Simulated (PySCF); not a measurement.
**Electron correlation in Tl⁻ (thallium, charge -1)**

[Xe] 4f14 5d10 6s2 6p2, high-spin 3P determinant. Computed with PySCF 2.14 in def2-QZVPPD with the def2 core potential (60 electrons), with scalar relativity through the core potential. Frozen: 5s2 5p6 5d10; 4 electrons correlated.

| level | correlation energy (mhartree) |
| --- | --- |
| CCSD | -46.73 |
| (T) | -1.54 |
| CCSD(T) | -48.27 |

Diagnostics: T1 = 0.012, D1 = 0.0283, largest double amplitude 0.061.

Spin-orbit coupling is strong in this species (close to jj coupling), so the high-spin LS determinant is a model state, not a physical level.

Cost of the coupled-cluster step: of the order of 9 core-seconds, for 4 correlated electrons.

Spin-orbit coupling is strong in this species, so the high-spin LS determinant is a model state.
